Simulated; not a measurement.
Reactions of `N#CC(F)Br`.

Program: an electronic-structure code. Geometries: PBE0-D4/def2-TZVP. ΔE: electronic, gas phase. CBS: MP2 limit from def2 TZ/QZ plus the TZ coupled-cluster correction, frozen cores. This one scheme is used for every species, atoms too. DFT in def2-TZVPP. B3LYP here is the variant with VWN-RPA as its local correlation; programs differ in this. No spin–orbit coupling; open shells (•) take unrestricted orbitals. Spin–orbit coupling would lower the free atoms: a little for C, F; clearly for Br. For Br outer-core shells are correlated without core-valence functions, so the limit isn't a true one: a few kJ/mol of doubt a bond, and 10 to 20 or more in all where bonds break to atoms. Scalar relativity is left out up to krypton. Each species was taken in one conformer, which may not be the lowest. Close contacts that the SMILES don't draw, and that count in the energies: O···B 1.68 Å in `BCO`; Br···B 2.28 Å in `BC(F)Br`.

```
                               reaction  B3LYP-D4 (eV)  B97M-V (eV)  CCSD(T)/CBS(def2) (eV)
       `N#CC(F)Br` + H₂ → `N#CCF` + HBr          -0.92        -0.96                   -0.94
`N#CC(F)Br` + `BCO` → `BCOC#N` + `FCBr`           0.09         0.16                    0.26
  `N#CC(F)Br` + BH₃ → `BC(F)Br` + `C#N`          -0.76        -0.77                   -0.82
   `N#CC(F)Br` + H–F → `N#CC(F)F` + HBr          -0.05        -0.14                    0.03
`N#CC(F)Br` + `C=O` → `N#CC=O` + `FCBr`          -0.24        -0.25                   -0.23
`N#CC(F)Br` → Br• + 2 C• + F• + H• + N•          25.00        24.96                   24.99
      `N#CC(F)Br` + H₂ → `N#CCBr` + H–F          -1.22        -1.20                   -1.36
  `N#CC(F)Br` + H–F → `FC(F)Br` + `C#N`           0.04        -0.01                    0.12
```

Largest T1 diagnostic: 0.016, for `N#CC=O`.

Wall times of runs on species here (2 to 9 atoms): PBE0-D4/def2-TZVPP single point (16 runs), 0.05 to 3.7 s each; B97M-V/def2-TZVPP single point (16 runs), 0.15 to 11 s each; PBE0-D4/def2-TZVP relaxation (16 runs), 0.15 to 39 s each; PBE0-D4/def2-TZVP vibrational analysis (16 runs), 0.15 s to 2.1 min each. They ran on 2 to 4 threads of various AMD EPYC, Arm Neoverse and Intel Xeon processors (where recorded). Some hosts were shared, so the times are rough. The program was a development build.
